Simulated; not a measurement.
Reaction (substitution at a C–O bond): `CCCCOCCCC` + `CCCCN` → `CCCCNCCCC` + `CCCCO`

Calculated with an electronic-structure code (gas phase, PBE0-D4/def2-TZVP geometries, no zero-point term in ΔE). CBS: MP2 limit from def2 TZ/QZ plus the TZ coupled-cluster correction, frozen cores. Functionals use def2-TZVPP. One conformer a species, not always the lowest.

```csv
species,PBE0-D4 energy (Eh)
`CCCCOCCCC`,-390.59992
`CCCCN`,-213.62709
`CCCCNCCCC`,-370.74358
`CCCCO`,-233.48892
```

(1) Work out ΔE.

Largest T1 diagnostic among the species: 0.009.

## Answers

(1) ΔE = (-370.74358) + (-233.48892) − (-390.59992) − (-213.62709) = -0.00549 Eh = -0.15 eV. CCSD(T)/CBS gives -0.14 eV.

Wall time of a run on species here: PBE0-D4/def2-TZVP vibrational analysis, 3.7 min. It ran on 4 threads of Arm Neoverse V1. Shared host; development build.
